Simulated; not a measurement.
Ra, configuration [Rn] 7s2 (the NIST ground configuration). Calculated with a radial shooting solver on a logarithmic mesh with Libxc functionals: non-relativistic Kohn-Sham, PBE, spin-polarised, spherical densities, point nucleus; relativity is left out, which matters for an element this heavy.

Unscreened Slater integrals over Kohn-Sham orbitals (eV). They are taken over the spin-up orbitals.

| integral | value |
|---|---|
| F0(7s,7s) | 4.6963 |
| F0(7s,6p) | 5.8328 |
| G1(7s,6p) | 0.38186 |
| F0(7s,6s) | 5.9023 |
| G0(7s,6s) | 0.21340 |
| F0(7s,5d) | 6.1320 |
| G2(7s,5d) | 0.14490 |
| F0(6p,6p) | 11.437 |
| F2(6p,6p) | 6.2607 |
| F0(6p,6s) | 12.135 |
| G1(6p,6s) | 8.2701 |
| F0(6p,5d) | 14.077 |
| F2(6p,5d) | 4.3961 |
| G1(6p,5d) | 1.2127 |
| G3(6p,5d) | 1.1792 |
| F0(6s,6s) | 13.020 |
| F0(6s,5d) | 15.691 |
| G2(6s,5d) | 1.8574 |
| F0(5d,5d) | 24.856 |
| F2(5d,5d) | 13.207 |
| F4(5d,5d) | 8.9727 |

Time and hardware: the calculation behind this needed 0.28 s of wall time on one thread (processor not recorded).
